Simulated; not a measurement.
The multiplicity was assumed; other spin states weren't computed.

These are B3LYP-D3(BJ)/def2-SVP in values and carry that method's errors. No frequencies were computed at this level.

Input:
```yaml
crystal:
  periodic: [false, false, false]
  atoms:
    - { symbol: Ga, position_ang: [0.980543, 0.976013, 0.971061] }
    - { symbol: Ga, position_ang: [0.971266, -0.977859, -0.978612] }
    - { symbol: Ga, position_ang: [-0.978748, 0.975682, -0.973116] }
    - { symbol: Ga, position_ang: [-0.973044, -0.973967, 0.980805] }
    - { symbol: O, position_ang: [2.133367, -0.002048, -0.008144] }
    - { symbol: O, position_ang: [0.002035, 2.133337, -0.002456] }
    - { symbol: O, position_ang: [0.008228, 0.002523, 2.133398] }
    - { symbol: O, position_ang: [-2.133404, 0.002239, 0.008039] }
    - { symbol: O, position_ang: [-0.002072, -2.133412, 0.002462] }
    - { symbol: O, position_ang: [-0.00817, -0.002408, -2.133336] }
basis:
  gaussian: { orbitals: def2-svp }
hamiltonian:
  xc: b3lyp
  dispersion: d3bj
relax:
  max_steps: 150
```

Output:

```
Functional definition: B3LYP
2176 factors; integrals over basis functions are off by at most 8.2e-5 eV
mean field evaluation 1: about -221733.9925 eV, gradient 1.4e2 eV
mean field evaluation 2: about -221587.2464 eV, gradient 2.9e2 eV
mean field evaluation 4: about -221764.3736 eV, gradient 3.9e1 eV
mean field evaluation 8: about -221767.1412 eV, gradient 1.4e-1 eV
mean field evaluation 16: about -221767.1478 eV, gradient 3.2e-4 eV
mean field -221767.14781866 eV, -8149.7923631640 hartree, gradient 8.3e-5 eV, S^2 0.000000; 0 other end points of the search recorded, 0 dependent functions left out
reference -221767.14810988 eV, -8149.7923738661 hartree; 86, 86 occupied and 126, 126 virtual orbitals, 2176 factors
relax step   1: F+E_penalty+E_count = -221767.93902108 eV  Δ(F+E_penalty+E_count) = +0.000e0 eV  max|allowed force component| = 7.504e-1 eV/Å  Δτ_max = 0.0000 Å  (31 SCF iters, accepted)
these checks for a lower state are left out or cut short: starts, cluster_reference, orbital_swaps, neighbouring_geometries, increment
2176 factors; integrals over basis functions are off by at most 8.1e-5 eV
mean field -221767.23020971 eV, -8149.7953909794 hartree, gradient 7.7e-6 eV, S^2 0.000000; 0 other end points of the search recorded, 0 dependent functions left out
reference -221767.23050182 eV, -8149.7954017142 hartree; 86, 86 occupied and 126, 126 virtual orbitals, 2176 factors
relax step   2: F+E_penalty+E_count = -221768.01589130 eV  Δ(F+E_penalty+E_count) = -7.687e-2 eV  max|allowed force component| = 3.785e-1 eV/Å  Δτ_max = 0.0179 Å  (31 SCF iters, accepted)
these checks for a lower state are left out or cut short: starts, cluster_reference, orbital_swaps, neighbouring_geometries, increment
2176 factors; integrals over basis functions are off by at most 8.1e-5 eV
mean field evaluation 32: about -221767.2549 eV, gradient 7.2e-6 eV
mean field -221767.25486825 eV, -8149.7962971640 hartree, gradient 7.3e-6 eV, S^2 0.000000; 0 other end points of the search recorded, 0 dependent functions left out
reference -221767.25516223 eV, -8149.7963079676 hartree; 86, 86 occupied and 126, 126 virtual orbitals, 2176 factors
relax step   3: F+E_penalty+E_count = -221768.03586120 eV  Δ(F+E_penalty+E_count) = -1.997e-2 eV  max|allowed force component| = 6.873e-2 eV/Å  Δτ_max = 0.0221 Å  (31 SCF iters, accepted)
these checks for a lower state are left out or cut short: starts, cluster_reference, orbital_swaps, neighbouring_geometries, increment
2176 factors; integrals over basis functions are off by at most 8.1e-5 eV
mean field -221767.25593412 eV, -8149.7963363337 hartree, gradient 1.9e-5 eV, S^2 0.000000; 0 other end points of the search recorded, 0 dependent functions left out
reference -221767.25622767 eV, -8149.7963471217 hartree; 86, 86 occupied and 126, 126 virtual orbitals, 2176 factors
relax step   4: F+E_penalty+E_count = -221768.03722974 eV  Δ(F+E_penalty+E_count) = -1.369e-3 eV  max|allowed force component| = 3.683e-3 eV/Å  Δτ_max = 0.0041 Å  (30 SCF iters, accepted)
2176 factors; integrals over basis functions are off by at most 8.1e-5 eV
mean field -221767.25593412 eV, -8149.7963363337 hartree, gradient 1.9e-5 eV, S^2 0.000000; 1 other end points of the search recorded, 0 dependent functions left out
reference -221767.25622767 eV, -8149.7963471217 hartree; 86, 86 occupied and 126, 126 virtual orbitals, 2176 factors
Total energy: -221768.03752330 eV, -8149.8250592063 hartree
Atom 0 at     0.992834     0.988278     0.983199 Å, force    -0.003472    -0.003503    -0.003474 eV/Å
Atom 1 at     0.983362    -0.990149    -0.990766 Å, force    -0.003508     0.003276     0.003683 eV/Å
Atom 2 at    -0.990950     0.987948    -0.985409 Å, force     0.003651    -0.003486     0.003297 eV/Å
Atom 3 at    -0.985246    -0.986034     0.993015 Å, force     0.003326     0.003662    -0.003496 eV/Å
Atom 4 at     2.166170    -0.002097    -0.008275 Å, force     0.000804     0.000057    -0.000026 eV/Å
Atom 5 at     0.002099     2.166189    -0.002468 Å, force    -0.000033     0.000835     0.000038 eV/Å
Atom 6 at     0.008290     0.002477     2.166179 Å, force     0.000011    -0.000051     0.000792 eV/Å
Atom 7 at    -2.166169     0.002099     0.008319 Å, force    -0.000802    -0.000136     0.000135 eV/Å
Atom 8 at    -0.002076    -2.166171     0.002465 Å, force     0.000132    -0.000779    -0.000133 eV/Å
Atom 9 at    -0.008313    -0.002440    -2.166157 Å, force    -0.000109     0.000124    -0.000816 eV/Å
Dipole moment:     0.000000     0.000004    -0.000001 e Å
```

Cost: very roughly 2.1 core-minutes.
